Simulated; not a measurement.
Isolated molecules relaxed with PBE0-D4/def2-TZVP; ΔE leaves out vibrations. CCSD(T)/CBS adds triple-zeta CCSD(T) − MP2 to the extrapolated MP2 energy (def2 sets, frozen cores). DFT in def2-TZVPP. B3LYP here is the variant with VWN-RPA as its local correlation; programs differ in this. Each species was taken in one conformer, which may not be the lowest.

Reaction (substitution at a C–Si bond): `C[Si]([AlH2])([SiH3])Cl` + `N=C(F)F` → `CN=C(F)F` + `[AlH2][SiH]([SiH3])Cl`

Task: Is it downhill or uphill in electronic energy at CCSD(T)/CBS, and by how much? (Best estimate.)

Result: the program gave: Uphill: ΔE = +0.73 eV.

Task: What do these levels give: B2PLYP, PBE, B3LYP, HF/def2-TZVPP, HF/def2-QZVPP, MP2/CBS(def2)? (An estimate is asked.)

Result: Computed: B2PLYP 0.68, PBE 0.67, B3LYP 0.63, HF/def2-TZVPP 0.59, HF/def2-QZVPP 0.59, MP2/CBS(def2) 0.78 eV.

Largest T1 diagnostic among the species: 0.013.

In def2-TZVPP, CCSD(T) changes the Hartree–Fock value by +0.12 eV (the triples alone add +0.02 eV) and MP2 changes it by +0.18 eV. The D4 term adds +0.07 eV with B3LYP and +0.04 eV with PBE0; it sums over pairs of atoms, weighted by their polarisabilities, and B3LYP, whose exchange is more repulsive, gets the larger term.

Wall-clock times of runs on species here (5 to 13 atoms): PBE0-D4/def2-TZVPP single point (4 runs), 1.9 to 6.5 s each; CCSD(T)/def2-TZVPP single point (4 runs), 29 s to 15 min each. They ran on 2 to 4 threads of Arm Neoverse N1 or Arm Neoverse V1. The hosts were shared, so the times are rough. The program was a development build.
